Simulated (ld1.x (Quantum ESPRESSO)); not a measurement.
# Configuration tests for lanthanum (TM)

ld1.x (Quantum ESPRESSO) 7.5 input, shortened:

```
&input
   title='La', zed=57., rel=1, dft='PBE', iswitch=3,
   config='[Xe] 4f0 5d1 6s2 6p0'
 /
 &inputp
   pseudotype=2, tm=.true., lloc=2,
   nlcc=.true., new_core_ps=.true., rcore=0.95
 /
4
5S  1  0   2.00   0.00  2.50  2.50  0.0
5P  2  1   6.00   0.00  2.90  2.90  0.0
4F  4  3   0.00   0.00  1.15  1.15  0.0
5D  3  2   1.00   0.00  3.05  3.05  0.0
 &test
   configts(1)='4f0 5s2 5p6 5d1 6s2 6p0'
 /
```

Occupied shells without a wave of their own: 6s. They enter only through the test configuration that unscreens the potential, and ld1.x also counts them in the model core charge.

Energies are relative to the spin-unpolarised reference configuration 4f0 5s2 5p6 5d1 6s2 6p0; without spin polarisation the order of configurations can differ from experiment. The frozen-core shift is the all-electron ΔE with the core orbitals held at their reference shape minus the fully relaxed ΔE.

ld1.x takes every shell without a wave as core, so the model core holds the 6s electrons as well and exchange and correlation see them twice. This cancels in the reference configuration, but the file is broken for other ones, and its errors say nothing about a proper core correction.

| valence configuration | charge | ΔE all-electron (eV) | error AE − PS (meV) | frozen-core shift (meV) |
| --- | --- | --- | --- | --- |
| 4f0 5s2 5p6 5d1 6s1 6p0 | +1 | 5.966 | +527 | +0.9 |
| 4f0 5s2 5p6 5d1 6s0 6p0 | +2 | 16.854 | +1137 | +2.5 |
| 4f0 5s2 5p6 5d0 6s0 6p0 | +3 | 35.804 | +1625 | +3.5 |
| 4f0 5s2 5p6 5d0 6s2 6p1 | 0 | 2.307 | +125 | -2.6 |
| 4f0 5s2 5p5 5d1 6s2 6p0 | +1 | 26.971 | -120 | +18 |
| 4f0 5s2 5p6 5d1 6s1 6p1 | 0 | 2.377 | +614 | +0.1 |
| 4f1 5s2 5p6 5d0 6s1 6p0 | +1 | 6.232 | +48 | +286 |

Levels in the configuration 4f0 5s2 5p6 5d0 6s2 6p1:

```tsv
level	all-electron (eV)	pseudo (eV)
5s	-41.894	-41.610
5p	-25.179	-24.948
6s	-4.874	-4.069
6p	-2.171	-2.148
```

A variational frozen-core shift is positive and of second order in the change. This column holds negative values, so the frozen-core run of ld1.x carries numerical noise or an error of first order here, and the column gives no more than the rough size of the effect.

The potential misses its own reference levels by up to 0.5 eV.

Time and hardware: the calculation behind this took 2.4 s of wall time on one thread (processor not recorded).
